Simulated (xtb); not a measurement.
xtb input (GFN-FF):

```bash
xtb mol.xyz --gfnff --opt tight --chrg 0 --uhf 0
```
mol.xyz:
```
3

Hg     0.00000000     0.00000000     0.00000000
I     -0.00000000    -0.00000000    -2.61159500
I      0.00000000     0.00000000     2.61159500
```

Output:

```
           -------------------------------------------------
          |                Calculation Setup                |
           -------------------------------------------------

          ==================== Thresholds ====================
          CN  :   150.00000
          rep :   500.00000
          disp:  2500.00000
          HB1 :   250.00000
          HB2 :   450.00000

          Pauling EN used:
          Z :53  EN :  2.66
          Z :80  EN :  2.00
          electric field strengths (au): 0.000

           -------------------------------------------------
          |           Force Field Initialization            |
           -------------------------------------------------

          distances ...
          ----------------------------------------
          generating topology and atomic info file ...
          pair mat ...
          computing topology distances matrix with Floyd-Warshall algo ...
          making topology EEQ charges ...
          #fragments for EEQ constrain: 1
          ----------------------------------------
          generating topology and atomic info file ...
          pair mat ...
          computing topology distances matrix with Floyd-Warshall algo ...
          making topology EEQ charges ...
          #fragments for EEQ constrain: 1
          rings ...
          # BATM   0
          # H in HB   0

  atom   neighbors  erfCN metchar sp-hybrid imet pi  qest     coordinates
    1  Hg      2    1.92   0.00         2    2    0   0.233    0.000000    0.000000    0.000000
    2  I       1    0.98   0.00         0    0    0  -0.117   -0.000000   -0.000000   -4.935199
    3  I       1    0.98   0.00         0    0    0  -0.117    0.000000    0.000000    4.935199

          #atoms :   3
          #bonds :   2
          #angl  :   1
          #tors  :   0
          #nmol  :   1
          #optfrag :   1
           -------------------------------------------------
          |                   G F N - F F                   |
          |          A general generic force-field          |
          |                  Version 1.0.3                  |
           -------------------------------------------------
          Number of HB bonds (bound hydrogen)     0
          Number of HB bonds (unbound hydrogen)   0
          Number of XB bonds                      0

 E+G (total)                   0 d,  0 h,  0 min,  0.000 sec
 distance/D3 list               ...        0 min,  0.000 sec (  0.743%)
 non bonded repulsion           ...        0 min,  0.000 sec ( 29.656%)
[...]
     iter. time                 ...        0 min,  0.000 sec
 * total energy  :    -0.0730994 Eh     change       -0.9150645E-06 Eh
   gradient norm :     0.0002031 Eh/α   predicted    -0.1320667E-05 (  44.32%)
   displ. norm   :     0.0036335 α      lambda       -0.4926835E-06
   maximum displ.:     0.0036335 α      in ANC's #3, #4, #2, ...

   *** GEOMETRY OPTIMIZATION CONVERGED AFTER 5 ITERATIONS ***

------------------------------------------------------------------------
 total energy gain   :        -0.0011171 Eh       -0.7010 kcal/mol
 total RMSD          :         0.1130250 a0        0.0598 Å
 total power (kW/mol):        -0.5865990 (step)-2312.6882 (real)
------------------------------------------------------------------------

 ANCopt (total)                0 d,  0 h,  0 min,  0.001 sec
 optimizer setup                ...        0 min,  0.000 sec ( 10.133%)
 model hessian                  ...        0 min,  0.000 sec (  2.825%)
 ANC generation                 ...        0 min,  0.000 sec ( 15.765%)
 coordinate transformation      ...        0 min,  0.000 sec (  2.332%)
 single point calculation       ...        0 min,  0.000 sec ( 18.074%)
 optimization log               ...        0 min,  0.000 sec ( 13.390%)
 hessian update                 ...        0 min,  0.000 sec (  0.840%)
 rational function              ...        0 min,  0.000 sec ( 20.703%)

================
 final structure:
================
3
 xtb: 6.7.1
Hg           0.00000000000000       -0.00000000000000        0.00000000000000
I           -0.00000000000000        0.00000000000000       -2.68484726963798
I           -0.00000000000000       -0.00000000000000        2.68484726963798

 Bond Distances (Angstroems)
 ---------------------------
Hg1-I2=2.6848        Hg1-I3=2.6848        I2-Hg1=2.6848        I3-Hg1=2.6848
 Hg I  Rav=2.6848 sigma=0.0000  Rmin=2.6848  Rmax=2.6848     2

 selected bond angles (degree)
 --------------------
I3-Hg1-I2=180.00

 selected dihedral angles (degree)
 ---------------------------------

           -------------------------------------------------
          |                Final Singlepoint                |
           -------------------------------------------------
         :::::::::::::::::::::::::::::::::::::::::::::::::::::
         ::                     SUMMARY                     ::
         :::::::::::::::::::::::::::::::::::::::::::::::::::::
         :: total energy              -0.073099437018 Eh    ::
         :: gradient norm              0.000203109330 Eh/a0 ::
         ::.................................................::
         :: bond energy               -0.065713807869 Eh    ::
         :: angle energy               0.000000000000 Eh    ::
         :: torsion energy             0.000000000000 Eh    ::
         :: repulsion energy           0.007068542478 Eh    ::
         :: electrostat energy        -0.012688104082 Eh    ::
         :: dispersion energy         -0.001766067544 Eh    ::
         :: HB energy                  0.000000000000 Eh    ::
         :: XB energy                  0.000000000000 Eh    ::
         :: bonded atm energy          0.000000000000 Eh    ::
         :: external energy            0.000000000000 Eh    ::
         :: add. restraining           0.000000000000 Eh    ::
         :: total charge              -0.000000000000 e     ::
         :::::::::::::::::::::::::::::::::::::::::::::::::::::

           -------------------------------------------------
          |                Property Printout                |
           -------------------------------------------------

molecular dipole:
                 x           y           z       tot (Debye)
 q only:        0.000      -0.000      -0.000       0.000
           -------------------------------------------------
          |                Geometry Summary                 |
           -------------------------------------------------

      molecular mass/u    :      454.4081108
   center of mass at/Å    :       -0.0000000      -0.0000000       0.0000000
  moments of inertia/u·Å² :        0.2062265E-31   0.1829558E+04   0.1829558E+04
rotational constants/cm⁻¹ :        0.8174329E+33   0.9214047E-02   0.9214047E-02

 * 2 selected distances

     #   Z          #   Z                                           value/Å
     1  80 Hg       2  53 I                                       2.6848475 (max)
     1  80 Hg       3  53 I                                       2.6848475

 * 1 distinct bonds (by element types)

   Z      Z             #   av. dist./Å        max./Å        min./Å
  53 I   80 Hg          2     2.6848475     2.6848475     2.6848475

optimized geometry written to: xtbopt.xyz

           -------------------------------------------------
          | TOTAL ENERGY               -0.073099437018 Eh   |
          | GRADIENT NORM               0.000203109330 Eh/α |
           -------------------------------------------------
########################################################################
[WARNING] Runtime exception occurred
-1- gfnff_setup: Could not read topology file.
########################################################################

------------------------------------------------------------------------
------------------------------------------------------------------------
 total:
 SCF:
 ANC optimizer:
Note: The following floating-point exceptions are signalling: IEEE_UNDERFLOW_FLAG IEEE_DENORMAL
normal termination of xtb
```
